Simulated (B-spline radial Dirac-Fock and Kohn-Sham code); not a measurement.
# What relativity does to the binding energies of Fr⁶⁺

System: francium as Fr⁶⁺, configuration 1s2 2s2 2p6 3s2 3p6 3d10 4s2 4p6 4d10 4f14 5s2 5p6 5d10 6s2 6p1.

Both columns are ΔSCF binding energies of the configuration average from a radial B-spline solver: non-relativistic Hartree-Fock with a point nucleus, and Dirac-Fock with a finite nucleus and the Coulomb interaction alone, averaged over the two j levels with weights 2j+1.

```
shell  Hartree-Fock (eV)  Dirac-Fock (eV)  shift (eV)  shift (%)
   1s            90031.4         101809.4   +11777.97     +13.08
   2s            15587.0          18800.3    +3213.29     +20.62
   2p            15024.8          16121.3    +1096.60      +7.30
   3s             3933.3           4750.0     +816.72     +20.76
   3p             3662.4           3972.9     +310.52      +8.48
   3d             3162.0           3134.2      -27.81      -0.88
   4s             1024.5           1238.7     +214.20     +20.91
   4p              901.3            977.5      +76.26      +8.46
   4d              674.3            663.1      -11.20      -1.66
   4f              360.9            332.0      -28.93      -8.01
   5s              268.3            314.4      +46.09     +17.17
   5p              220.9            233.7      +12.81      +5.80
   5d              138.8            133.7       -5.09      -3.67
   6s              84.34            94.03       +9.69     +11.49
   6p              72.93            75.21       +2.28      +3.13
```

Relativity binds 1s, 2s, 2p, 3s, 3p, 4s, 4p, 5s, 5p, 6s, 6p more strongly, among those listed most of all 4s in relative terms, and 3d, 4d, 4f, 5d more weakly, because the contracted s and p shells screen the nucleus better.

Values without a named source are computed, but for edge energies of neutral atoms, which are taken from tables.
